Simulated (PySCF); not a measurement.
Choosing a molecule for a target property.

All species are isolated and taken at one optimised geometry, non-relativistic unless stated; the electronic structure was computed with PySCF and density fitting.

Dipoles, sizes and rotational constants follow the conformer. The torsions of the flexible species, by atom-mapped SMILES:
- `[CH2:1]=[CH:2][SiH2:3][c:4]1[cH:5][c:6]([S:7][SiH3:8])[n:9][nH:10]1`: C1–C2–Si3–C4 5°, C2–Si3–C4–C5 -75°, C5–C6–S7–Si8 -179°
- `[CH3:1][O:2][C:3]1=[CH:4][P@H+:5]([CH2:6][PH2:7])[CH:8]=[C:9]1[CH3:10]`: C1–O2–C3–C4 -1°, C4–P5–C6–P7 -175°, H–P7–C6–P5 -175°, H–P7–C6–P5 91°
- `[CH2:1]=[C:2]([CH3:3])/[CH:4]=[CH:5]\[F:6]`: C1–C2–C4–C5 180°
- `[O:1]=[S:2](=[O:3])([F:4])[c:5]1[cH:6][cH:7][cH:8][cH:9][cH:10]1`: O1–S2–C5–C6 22°
- `[O:1]=[CH:2][CH2:3][C@@H:4]([F:5])[Cl:6]`: O1–C2–C3–C4 12°, C2–C3–C4–F5 81°
- `[CH3:1][CH2:2][c:3]1[p:4][cH:5][p:6][c:7]([C:8]#[N:9])[p:10]1`: C1–C2–C3–P4 87°
- `[CH2:1]=[CH:2][CH2:3][P@@:4](=[O:5])([OH:6])[C:7]([F:8])=[C:9]([F:10])[F:11]`: C1–C2–C3–P4 -117°, C2–C3–P4–O5 -52°, C3–P4–C7–F8 19°, H–O6–P4–C3 -141°

Question: Wanted: smallest rotational constant below 0.6 GHz (GFN2-xTB) and HOMO energy above -7 eV (PBE0/pcSseg-1), at GFN2-xTB geometries. Which candidate meets both?
A. `O=S(=O)(F)c1ccccc1`
B. `COC1=C[P@H+](CP)C=C1C`
C. `O=CC[C@@H](F)Cl`
D. `C=C[SiH2]c1cc(S[SiH3])n[nH]1`
E. `CC(/C=C\F)=C`

Answer: D. Computed values:
```
                     species  smallest rotational constant  HOMO energy
C=C[SiH2]c1cc(S[SiH3])n[nH]1                     0.359 GHz     -6.40 eV
       COC1=C[P@H+](CP)C=C1C                     0.421 GHz    -11.11 eV
          O=S(=O)(F)c1ccccc1                     0.737 GHz     -8.42 eV
             O=CC[C@@H](F)Cl                     1.399 GHz     -8.03 eV
                CC(/C=C\F)=C                     1.889 GHz     -6.64 eV
```

Question: Wanted: dipole moment above 4 D (PBE0/pcSseg-1) and HOMO–LUMO gap below 5.9 eV (PBE0/pcSseg-1), at GFN2-xTB geometries. Which candidate meets both?
A. `C=C(C)/C=C\F`
B. `CCC1=PC=PC(C#N)=P1`
C. `C=C[SiH2]C1=CC(S[SiH3])=NN1`
D. `C=CC[P@@](=O)(O)C(F)=C(F)F`
E. `O=CC[C@@H](F)Cl`

Answer: B. Computed values:
| species | dipole moment | HOMO–LUMO gap |
| --- | --- | --- |
| C=C(C)/C=C\F | 0.97 D | 5.98 eV |
| C=CC[P@@](=O)(O)C(F)=C(F)F | 2.36 D | 7.30 eV |
| O=CC[C@@H](F)Cl | 2.81 D | 6.86 eV |
| C=C[SiH2]C1=CC(S[SiH3])=NN1 | 3.42 D | 5.86 eV |
| CCC1=PC=PC(C#N)=P1 | 5.22 D | 4.44 eV |

Timing: 7 timed runs behind this (PBE0/pcSseg-1 NMR shielding; inputs of 10 to 23 atoms) took 14 s to 2.4 min of wall time each (median 53 s), on one thread of various Arm Neoverse and Intel Xeon processors (where recorded). Some hosts were shared, so the times are rough.
